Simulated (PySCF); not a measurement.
CHAlFNO2, singlet, at a GFN2-xTB geometry (such geometries of metal compounds can be far from the true shape). Base run: M062X/6-31G (PySCF).

PySCF was given this input:
```python
from pyscf import gto, scf, dft, solvent

mol = gto.M(
    atom='''
Al   -0.02730060   -0.83826143    0.39221158
F    -1.48632784   -1.55279456    0.15282144
N     0.19648910    0.78527448   -0.29912443
C     0.11475895    1.84469120   -0.84125715
O     0.07862349    2.87773679   -1.35248887
O     1.13710647   -1.60871957    1.22800852
H     1.94204128   -1.84465675    1.66311314
''',
    basis='6-31g',
    verbose=3,
)

mf = dft.RKS(mol)
mf.xc = 'm062x'
mf.kernel()
```

The base run was repeated with changes; each row names its change, and settings that it needs were set with it.

```tsv
change	ΔE vs base (kcal/mol)	dipole (D)	HOMO-LUMO gap (eV)
base	0.000	3.25	10.03
model = IEF-PCM; solvent = water; r_probe = 0.5	?	?	?
model = IEF-PCM; solvent = chloroform	-7.98	3.67	10.27
model = IEF-PCM; solvent = water; vdw_scale = 1.0	-24.69	4.08	10.58
model = IEF-PCM; solvent = water; vdw_scale = 1.4	-6.03	3.67	10.24
model = COSMO; solvent = water	-11.15	3.82	10.35
model = C-PCM; solvent = water	?	3.82	?
model = IEF-PCM; solvent = toluene	-5.30	3.53	10.19
model = IEF-PCM; solvent = water	-11.16	3.82	10.35
model = IEF-PCM; solvent = water; vdw_scale = 1.1	-16.20	3.93	10.45
model = IEF-PCM; solvent = methanol	?	?	10.35
model = IEF-PCM; solvent = water; lebedev_order = 11	-10.93	3.82	10.33
```

Some entries are withheld; supply them.


- model = IEF-PCM; solvent = water; r_probe = 0.5, ΔE vs base (kcal/mol): -4.39
- model = IEF-PCM; solvent = water; r_probe = 0.5, dipole (D): 3.59
- model = IEF-PCM; solvent = water; r_probe = 0.5, HOMO-LUMO gap (eV): 10.20
- model = C-PCM; solvent = water, ΔE vs base (kcal/mol): -11.23
- model = C-PCM; solvent = water, HOMO-LUMO gap (eV): 10.36
- model = IEF-PCM; solvent = methanol, ΔE vs base (kcal/mol): -10.84
- model = IEF-PCM; solvent = methanol, dipole (D): 3.81

The base is the gas phase, so ΔE is the electrostatic part of solvation at a fixed geometry, without cavity and dispersion terms.
